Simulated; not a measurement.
The curium ion Cm8+, 88 electrons, occupied as [Hg] 5f5 6p3. Calculated with a radial shooting solver on a logarithmic mesh with Libxc functionals: scalar-relativistic Kohn-Sham, PBE, spin-polarised, spherical densities, finite nucleus; open shells are filled with parallel spins first (spin-orbit coupling, left out, can overturn this in heavy ions); Fermi nuclear charge, rms radius 5.8153 fm.

X-ray form factor f0, the Fourier transform of the density (f0(0) = 88):

sin(theta)/lambda (1/angstrom),f0 (electrons)
0.05,87.404
0.1,85.681
0.15,83.018
0.2,79.672
0.25,75.926
0.3,72.033
0.4,64.528
0.5,57.970
0.6,52.450
0.8,43.805
1,37.329
1.25,31.093
1.5,26.085
2,18.849

Run time: the calculation behind this took 0.29 s on one thread (processor not recorded).
